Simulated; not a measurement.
# Molecular dynamics of Cl₂H₃Sn

The input (input.yaml):

```yaml
crystal:
  periodic: [false, false, false]
  atoms:
    - { symbol: Sn, position_ang: [0.014123, -0.02081, 0.037019] }
    - { symbol: Cl, position_ang: [-0.021954, 0.045414, 2.502241] }
    - { symbol: H, position_ang: [1.640846, 0.069899, -0.484158] }
    - { symbol: Cl, position_ang: [-1.089739, 1.887507, -0.776799] }
    - { symbol: H, position_ang: [-0.88031, -1.385309, -0.476625] }
    - { symbol: H, position_ang: [0.023233, -0.049901, 4.22702] }
magnetization:
  spin_polarized: true
  initial_magnetization: 1
basis:
  gaussian: { orbitals: def2-SVP }
hamiltonian:
  xc: pbe0
  dispersion: d4
md:
  timestep: 0.5
  n_steps: 200
  ensemble: nve
  temperature: 100.0
  initial_velocities: maxwell_boltzmann
  seed: 9618
```

Command:

```bash
$ dft run input.yaml --threads 2 --pin off --max-ram 3072MiB --backend cpu --events-out ev --progress --plain --runs-dir out
```

It starts at the highest image of a converged band, a first-order saddle point between two minima.

Output, in part (step lines, the closing report, with atoms numbered from 0):

```
md step     0: t =     0.00 fs  T =   100.0 K  F+E_penalty+E_count = -30908.68400114 eV  E_kin = 0.051704 eV  conserved = -30908.63229714 eV  (29 SCF iters)
md step     1: t =     0.50 fs  T =    99.2 K  F+E_penalty+E_count = -30908.68358607 eV  E_kin = 0.051291 eV  conserved = -30908.63229535 eV  (26 SCF iters)
md step     2: t =     1.00 fs  T =    97.0 K  F+E_penalty+E_count = -30908.68242205 eV  E_kin = 0.050134 eV  conserved = -30908.63228778 eV  (26 SCF iters)
md step     3: t =     1.50 fs  T =    93.5 K  F+E_penalty+E_count = -30908.68063344 eV  E_kin = 0.048358 eV  conserved = -30908.63227518 eV  (26 SCF iters)
md step     4: t =     2.00 fs  T =    89.3 K  F+E_penalty+E_count = -30908.67842325 eV  E_kin = 0.046164 eV  conserved = -30908.63225916 eV  (26 SCF iters)
md step     5: t =     2.50 fs  T =    84.7 K  F+E_penalty+E_count = -30908.67604743 eV  E_kin = 0.043806 eV  conserved = -30908.63224190 eV  (26 SCF iters)
md step     6: t =     3.00 fs  T =    80.4 K  F+E_penalty+E_count = -30908.67377927 eV  E_kin = 0.041553 eV  conserved = -30908.63222617 eV  (27 SCF iters)
md step     7: t =     3.50 fs  T =    76.7 K  F+E_penalty+E_count = -30908.67186791 eV  E_kin = 0.039654 eV  conserved = -30908.63221439 eV  (27 SCF iters)
[... lines left out ...]
Total energy: -30908.89393850 eV, -1135.8809014392 hartree
Atom 0 at     0.014729    -0.030354     0.024120 Å, force     0.066307     0.408718     0.874604 eV/Å
Atom 1 at     0.005896     0.119430     2.441486 Å, force     0.020332    -0.055922    -0.986516 eV/Å
Atom 2 at     1.653548     0.102545    -0.481359 Å, force    -0.270048    -0.089366     0.067486 eV/Å
Atom 3 at    -1.095279     1.894775    -0.776081 Å, force     0.129781    -0.250905     0.096615 eV/Å
Atom 4 at    -0.949508    -1.378097    -0.357379 Å, force     0.053515    -0.012814    -0.051432 eV/Å
Atom 5 at    -0.776198    -1.824421     7.735463 Å, force     0.000113     0.000288    -0.000758 eV/Å
Dipole moment:     0.236805    -0.451291    -0.403224 e Å
```

The steps, from the saved trajectory:

```tsv
time (fs)	T (K)	potential energy less start (eV)	conserved less start (meV/atom)
0	100	0.000	0.00
3	80	0.010	0.01
6	75	0.013	0.01
9	71	0.015	0.00
12	43	0.030	0.01
15	45	0.029	0.01
18	49	0.026	0.00
21	36	0.033	0.02
24	58	0.022	0.00
27	71	0.015	0.01
30	88	0.006	0.02
33	159	-0.031	0.01
36	237	-0.071	0.01
39	331	-0.119	0.01
42	452	-0.182	0.00
45	524	-0.219	0.00
48	576	-0.246	0.00
51	608	-0.263	-0.01
54	574	-0.245	0.01
57	537	-0.226	0.00
60	487	-0.200	0.00
63	415	-0.163	0.02
66	385	-0.147	0.01
69	368	-0.138	0.01
72	359	-0.134	0.02
75	401	-0.156	0.00
78	433	-0.172	0.01
81	468	-0.190	0.01
84	528	-0.221	0.00
87	551	-0.233	0.01
90	568	-0.242	0.01
93	584	-0.250	0.00
96	549	-0.232	0.01
99	515	-0.215	0.01
```

All steps were run. The conserved energy stayed within 0.019 meV per atom of its start (net change 0.0027 meV per atom), so the integration is sound. The kinetic energy rose, since the run started high on the potential surface and went downhill. It ends in pieces (Cl2H2Sn + H), so much of that is their flight and rotation, not heat. A run of 0.1 ps of so small a system gives no equilibrium averages.

Between its relaxed ends the band would form Cl2–H6 and break Sn1–Cl2. These pairs go: Cl2–H6 1.73 → 5.69 Å, Sn1–Cl2 2.47 → 2.42 Å. In the last frame they stand as before the step (other bonds may differ from the relaxed reactants and products). It ends as Cl2H2Sn + H. Pairs count as bonded within 1.25 times the sum of covalent radii (0.12 Å more for H–H).

Last frame:

```xyz
6
Properties=species:S:1:pos:R:3
Sn 0.015 -0.030 0.024
Cl 0.006 0.119 2.442
H 1.653 0.102 -0.481
Cl -1.095 1.895 -0.776
H -0.950 -1.378 -0.357
H -0.776 -1.824 7.736
```

Time of the run: 10 min on 2 threads of Arm Neoverse V2 (shared host), peak memory 0.25 GiB.
